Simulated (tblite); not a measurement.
Parent: `[CH3:1][C:2]([CH3:3])=[C:4]([CH:5]=[O:6])[CH2:7][SiH2:8][Cl:9]` with C2–C4–C5–O6 -179°, C2–C4–C7–Si8 176°, C4–C7–Si8–Cl9 -177°, C6H11ClOSi.

Structures optimised with GFN2-xTB, isolated species. One conformer each, not checked by frequencies here.

```tsv
coordinate of the parent	value
C1–C2	1.492 Å
C2–C3	1.494 Å
C2=C4	1.356 Å
C4–C5	1.437 Å
C5=O6	1.220 Å
C4–C7	1.497 Å
C7–Si8	1.915 Å
Si8–Cl9	2.080 Å
C1–C2–C3	114.5°
C1–C2–C4	125.9°
C3–C2–C4	119.6°
C2–C4–C5	123.8°
C2–C4–C7	122.1°
C5–C4–C7	114.1°
C4–C5–O6	122.7°
C4–C7–Si8	114.0°
C7–Si8–Cl9	99.0°
```

Q: How does the shared frame change in `[CH3:1][CH2:2]/[C:3]([CH3:4])=[C:5](\[CH:6]=[O:7])[CH2:8][SiH2:9][Cl:10]` with C1–C2–C3–C4 90°, C3–C5–C6–O7 176°, C3–C5–C8–Si9 -174°, C5–C8–Si9–Cl10 176°, C7H13ClOSi? Atoms pair as C1 = C2, C2 = C3, C3 = C4, C4 = C5, C5 = C6, O6 = O7, C7 = C8, Si8 = Si9, Cl9 = Cl10 (parent first).

A: 
```json
{"parent": "C1–C2", "relative": "C2–C3", "value in the relative": "1.499 Å", "change": "+0.007"}
{"parent": "C2–C3", "relative": "C3–C4", "value in the relative": "1.493 Å", "change": "-0.001"}
{"parent": "C2=C4", "relative": "C3=C5", "value in the relative": "1.357 Å", "change": "+0.001"}
{"parent": "C4–C5", "relative": "C5–C6", "value in the relative": "1.437 Å", "change": "0.000"}
{"parent": "C5=O6", "relative": "C6=O7", "value in the relative": "1.220 Å", "change": "0.000"}
{"parent": "C4–C7", "relative": "C5–C8", "value in the relative": "1.496 Å", "change": "-0.001"}
{"parent": "C7–Si8", "relative": "C8–Si9", "value in the relative": "1.915 Å", "change": "0.000"}
{"parent": "Si8–Cl9", "relative": "Si9–Cl10", "value in the relative": "2.079 Å", "change": "-0.001"}
{"parent": "C1–C2–C3", "relative": "C2–C3–C4", "value in the relative": "116.0°", "change": "+1.5"}
{"parent": "C1–C2–C4", "relative": "C2–C3–C5", "value in the relative": "124.2°", "change": "-1.7"}
{"parent": "C3–C2–C4", "relative": "C4–C3–C5", "value in the relative": "119.6°", "change": "0.0"}
{"parent": "C2–C4–C5", "relative": "C3–C5–C6", "value in the relative": "123.3°", "change": "-0.5"}
{"parent": "C2–C4–C7", "relative": "C3–C5–C8", "value in the relative": "122.6°", "change": "+0.5"}
{"parent": "C5–C4–C7", "relative": "C6–C5–C8", "value in the relative": "114.1°", "change": "0.0"}
{"parent": "C4–C5–O6", "relative": "C5–C6–O7", "value in the relative": "122.7°", "change": "0.0"}
{"parent": "C4–C7–Si8", "relative": "C5–C8–Si9", "value in the relative": "113.9°", "change": "-0.1"}
{"parent": "C7–Si8–Cl9", "relative": "C8–Si9–Cl10", "value in the relative": "99.1°", "change": "+0.1"}
```

Of the parent's bonds, C1–C2 changes most (+0.007 Å). Bonds of the relative outside the shared frame: C1–C2 1.533 Å.

Q: How does the shared frame change in `[CH3:1][CH:2]([CH3:3])[C@H:4]([CH:5]=[O:6])[CH2:7][SiH2:8][Cl:9]` with C1–C2–C4–C5 -170°, C2–C4–C5–O6 -147°, C2–C4–C7–Si8 176°, C4–C7–Si8–Cl9 34°, C6H13ClOSi? Atoms pair as C1 = C3, C2 = C2, C3 = C1, C4 = C4, C5 = C5, O6 = O6, C7 = C7, Si8 = Si8, Cl9 = Cl9 (parent first).

A: 
```
    parent    relative  value in the relative  change
     C1–C2       C3–C2                1.528 Å  +0.036
     C2–C3       C2–C1                1.527 Å  +0.033
     C2=C4       C2–C4                1.543 Å  +0.187
     C4–C5       C4–C5                1.496 Å  +0.059
     C5=O6       C5=O6                1.201 Å  -0.019
     C4–C7       C4–C7                1.527 Å  +0.030
    C7–Si8      C7–Si8                1.913 Å  -0.002
   Si8–Cl9     Si8–Cl9                2.025 Å  -0.055
  C1–C2–C3    C3–C2–C1                 110.5°    -4.0
  C1–C2–C4    C3–C2–C4                 111.8°   -14.1
  C3–C2–C4    C1–C2–C4                 111.7°    -7.9
  C2–C4–C5    C2–C4–C5                 110.9°   -12.9
  C2–C4–C7    C2–C4–C7                 116.0°    -6.1
  C5–C4–C7    C5–C4–C7                 109.7°    -4.4
  C4–C5–O6    C4–C5–O6                 124.1°    +1.4
 C4–C7–Si8   C4–C7–Si8                 113.8°    -0.2
C7–Si8–Cl9  C7–Si8–Cl9                 108.6°    +9.6
```

Of the parent's bonds, C2–C4 changes most (+0.187 Å).

Q: How does the shared frame change in `[CH3:1][C:2]([CH3:3])=[C:4]([CH:5]=[O:6])[SiH2:7][SiH2:8][Cl:9]` with C2–C4–C5–O6 167°, C2–C4–Si7–Si8 -113°, C4–Si7–Si8–Cl9 25°, C5H11ClOSi2? Atoms pair as C1 = C3, C2 = C2, C3 = C1, C4 = C4, C5 = C5, O6 = O6 (parent first).

A: 
```csv
parent,relative,value in the relative,change
C1–C2,C3–C2,1.498 Å,+0.006
C2–C3,C2–C1,1.495 Å,+0.001
C2=C4,C2=C4,1.347 Å,-0.009
C4–C5,C4–C5,1.444 Å,+0.007
C5=O6,C5=O6,1.216 Å,-0.004
C1–C2–C3,C3–C2–C1,113.1°,-1.4
C1–C2–C4,C3–C2–C4,124.6°,-1.3
C3–C2–C4,C1–C2–C4,122.3°,+2.7
C2–C4–C5,C2–C4–C5,124.0°,+0.2
C4–C5–O6,C4–C5–O6,120.9°,-1.8
```

Of the parent's bonds, C2–C4 changes most (-0.009 Å). Bonds of the relative outside the shared frame: C4–Si7 1.906, Si7–Si8 2.313, Si8–Cl9 2.035 Å.

All values are computed, not measured.

Time and hardware: 4 timed runs behind this (GFN2-xTB geometry optimisation; inputs of 20 to 23 atoms) needed 1.3 to 3 s of wall time each, on one thread of various Arm Neoverse and Intel Xeon processors. The hosts were shared with other jobs, which can slow a run.
